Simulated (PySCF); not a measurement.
Telling isomers of C$_{5}$H$_{10}$Si$_{2}$ apart by NMR

- GFN2-xTB structure
- shielding tensors at PBE0/pcSseg-1 (GIAO)
- code: PySCF 2.14
- isolated molecule, rapidly exchanging positions averaged, non-relativistic, a single conformation

δ = σ(ref) − σ, references computed at the same level: 1H (σref 31.72) and 13C (σref 186.93) vs TMS. Where no couplings were computed, multiplicities follow the n + 1 count of equivalent neighbours, and m marks all less simple cases (inequivalent or close neighbours, rings, F or P nearby). Shifts are as computed. Against solution values, carbons near 30 ppm lie about +3 ppm off and those near 130 ppm about +5 ppm. Of 1211 compounds with measured shifts, 218 miss one by over three times the rms of a fit or turn the order of signals round; such compounds aren't used in these exercises.

(1) Tabulate the signals of `C#C[SiH2][SiH]1CCC1`, `CC#CC1[SiH2]C[SiH2]1`, `C=C1C=CC[Si@H]1[SiH3]` and their relative energies.

(2) What is the quickest way to tell CC#CC1[SiH2]C[SiH2]1 from C=C1C=CC[Si@H]1[SiH3]?

(3) What is the quickest way to tell C#C[SiH2][SiH]1CCC1 from C=C1C=CC[Si@H]1[SiH3]?

(4) What is the quickest way to tell C#C[SiH2][SiH]1CCC1 from CC#CC1[SiH2]C[SiH2]1?

Answers

(1) 
| SMILES | carbon types | δC | δH | E rel. (kcal/mol) |
| --- | --- | --- | --- | --- |
| C#C[SiH2][SiH]1CCC1 | 1×C 1×CH 3×CH2 | 105.9, 83.5, 24.6, 10.2 | 5.15 (m, 1H), 4.28 (m, 2H), 2.55 (m, 1H), 2.53 (m, 1H), 1.99 (t, 1H), 1.85 (m, 2H), 1.44 (m, 2H) | 28.0 |
| CC#CC1[SiH2]C[SiH2]1 | 2×C 1×CH 1×CH2 1×CH3 | 84.7, 80.6, 6.6, 5.4, -7.8 | 5.05 (m, 2H), 4.85 (m, 2H), 2.28 (m, 1H), 1.97 (s, 3H), 0.58 (m, 1H), 0.54 (m, 1H) | 17.1 |
| C=C1C=CC[Si@H]1[SiH3] | 1×C 2×CH 2×CH2 | 157.1, 147.4, 146.6, 130.4, 20.4 | 6.58 (d, 1H), 6.41 (m, 1H), 6.19 (br s, 1H), 5.68 (br s, 1H), 4.74 (m, 1H), 3.44 (d, 3H), 2.12 (m, 1H), 1.88 (m, 1H) | 0.0 |

Energies are electronic energies at PBE0/pcSseg-1 on these geometries, without zero-point or thermal terms, each for the one conformer computed, which needn't be the lowest.

(2) Both give the same number of carbon signals, but DEPT or the intensities differ. The first has an alkyne carbon (C) at 84.7 ppm, the second a fully substituted alkene carbon (C) at 157.1 ppm. In the proton spectra the most deshielded non-exchanging signals are 5.05 (m, 2H) and 6.58 (d, 1H).

(3) Count the carbon signals: 4 against 5. The first has an alkyne carbon (C) at 83.5 ppm, the second a fully substituted alkene carbon (C) at 157.1 ppm. Their most deshielded carbons lie at 105.9 and 157.1 ppm. In the proton spectra the most deshielded non-exchanging signals are 5.15 (m, 1H) and 6.58 (d, 1H).

(4) Count the carbon signals: 4 against 5. The first has a terminal alkyne carbon (CH) at 105.9 ppm, the second a propargylic sp3 CH bonded to 2 Si at 6.6 ppm. Their most deshielded carbons lie at 105.9 and 84.7 ppm.

Cost: 3 timed runs behind this (PBE0/pcSseg-1 NMR shielding; inputs of 17 atoms) took 26 s to 1.9 min of wall time each, on one thread of Arm Neoverse V2 or Intel Xeon at 2.5 GHz (where recorded). Some hosts were shared, so the times are rough.
